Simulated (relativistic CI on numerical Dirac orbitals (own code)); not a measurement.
Radial Dirac CI calculation of Pm3+.

Command:

```sh
python run_levels.py task.json out
```

Input:

```
atom Pm  Z=61  charge=3  electrons=58
nucleus A=145  rms_radius_fm=6.4506
hamiltonian dirac-coulomb  breit=on  qed=on  c_scale=1
orbitals kli  potential=per-configuration
slater_scale 1
correlation none
mixing on
grid step=0.0125 r_max=64.9
scf mixing=0.4 start=green max_iterations=20 tolerance=2e-08 node_fill=0.05
configurations
  [Xe] 4f4
  [Xe] 4f3 6s
end
```

Output:

```
SCF 1: [Xe] 4f4
 iter      energy (Ha)   residual   last orbital (Ha)
    1     -9998.134973   2.23e+00     -3.11307
    2    -10018.285883   7.83e-01     -2.25548
    3    -10020.248527   2.23e-01     -2.07321
    4    -10020.402763   1.40e-01     -2.08355
    5    -10020.460135   1.20e-02     -2.08165
    6    -10020.460829   7.22e-03     -2.08955
    7    -10020.459517   7.90e-04     -2.09288
    8    -10020.459738   9.15e-04     -2.09306
    9    -10020.459541   4.65e-05     -2.09382
   10    -10020.459534   1.68e-06     -2.09384
   11    -10020.459534   6.52e-07     -2.09384
   12    -10020.459534   6.13e-08     -2.09384
   13    -10020.459534   1.70e-08     -2.09384
SCF 2: [Xe] 4f3 6s
 iter      energy (Ha)   residual   last orbital (Ha)
    1    -10000.801528   2.09e+00     -1.27379
    2    -10017.836919   8.02e-01     -1.06024
    3    -10019.894161   1.90e-01     -0.98010
    4    -10020.030621   1.15e-01     -0.97880
    5    -10020.048227   3.61e-02     -0.97189
    6    -10020.045885   9.33e-03     -0.96629
    7    -10020.047045   7.86e-04     -0.96730
    8    -10020.046976   1.24e-04     -0.96722
    9    -10020.046971   1.24e-05     -0.96718
   10    -10020.046969   8.24e-06     -0.96718
   11    -10020.046970   1.67e-07     -0.96718
   12    -10020.046970   9.58e-09     -0.96718
orbital energies (Ha): 4p3/2 -9.9085  4d3/2 -6.0775  4d5/2 -5.9173  5s -2.8718  5p1/2 -2.2259  5p3/2 -2.0938  4f5/2 -1.5121  4f7/2 -1.4927
configuration averages (Ha): Dirac-Coulomb, Breit, QED
  4f4                         -10020.459534    8.788281    5.869699
  4f3 6s                      -10020.046970    8.792950    5.870910
levels: no., configuration, term, J, E (cm-1), weight
   1 4f4                    5I   4                0.0  0.98
   2 4f4                    5I   5             1436.2  0.99
   3 4f4                    5I   6             3028.6  0.99
   4 4f4                    5I   7             4733.5  0.99
   5 4f4                    5I   8             6515.8  0.97
   6 4f4                    5F   1            15852.3  0.96
   7 4f4                    5F   2            16336.6  0.95
   8 4f4                    5F   3            17172.1  0.96
   9 4f4                    5S   2            17911.0  0.95
  10 4f4                    5F   4            18144.3  0.93
  11 4f4                    3K   6            18798.1  0.99
  12 4f4                    5F   5            19443.9  0.94
  13 4f4                    3K   7            20188.9  0.88
  14 4f4                    3K   8            21812.1  0.80
lowest total energy -10006.006599 Ha
end: converged
```

Against the reference input this run has: iteration limit 20, nuclear radius 6.4506 fm. The reference run ends at -10006.352696 Ha with Breit and QED terms. With a changed speed of light or nuclear radius the levels are not those of the real ion, and the QED model is not rescaled.

With so few configurations and no correlation, terms lie too far apart (by 10 to 50 % or more near neutrality), their order can be wrong, and levels of other configurations are missing.

Run time about 0.2 s of CPU on one thread of Neoverse-V2 (shared host).
